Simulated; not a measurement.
Isolated molecules relaxed with PBE0-D4/def2-TZVP; ΔE leaves out vibrations. CCSD(T)/CBS is the MP2 limit (def2-TZVPP, def2-QZVPP) plus CCSD(T) − MP2 in def2-TZVPP, frozen cores. This one scheme is used for every species. DFT in def2-TZVPP. One conformer a species, not always the lowest.

Consider the formal hydrolysis of the Si–N bond: `BN(C)[SiH2][SiH3]` + H₂O → `O[SiH2][SiH3]` + `BNC`.

```csv
species,revPBE energy (Eh)
`BN(C)[SiH2][SiH3]`,-702.63814
H₂O,-76.44013
`O[SiH2][SiH3]`,-657.75103
`BNC`,-121.34879
```

Work out ΔE.

ΔE = (-657.75103) + (-121.34879) − (-702.63814) − (-76.44013) = -0.02155 Eh = -56.6 kJ/mol. CCSD(T)/CBS gives -38.3 kJ/mol.

What do rigid-rotor, harmonic-oscillator terms from PBE0-D4/def2-TZVP frequencies (298.15 K, 1 bar) make of the CCSD(T)/CBS value? (Estimate.)

The calculation gave: ΔZPE = +5.3 kJ/mol, ΔH = -35.7 kJ/mol, ΔS = 24 J/(mol·K), ΔG = -42.9 kJ/mol.

Largest T1 diagnostic among the species: 0.013.

The D4 term adds +14.4 kJ/mol with B3LYP and +8.1 kJ/mol with PBE0; it sums over pairs of atoms, weighted by their polarisabilities, and B3LYP, whose exchange is more repulsive, gets the larger term. In def2-TZVPP, CCSD(T) changes the Hartree–Fock value by +24.2 kJ/mol (the triples alone add +3.6 kJ/mol) and MP2 changes it by +26.8 kJ/mol. Leaving LDA and LC-ωPBE aside and taking each functional with its dispersion term where it has one, the values, not all of them listed here, spread over 15.3 kJ/mol, from B2PLYP to revPBE-D4. LDA lies +9.1 kJ/mol from PBE without D4.

B3LYP here is the variant with VWN-RPA as its local correlation; programs differ in this.

Wall-clock times of runs on species here (3 to 15 atoms): revPBE-D4/def2-TZVPP single point (4 runs), 0.2 to 3.2 s each; PBE0-D4/def2-TZVP vibrational analysis (4 runs), 0.8 s to 4.5 min each. They ran on 2 to 4 threads of various AMD EPYC and Arm Neoverse processors (where recorded). Some hosts were shared, and the program was a development build.
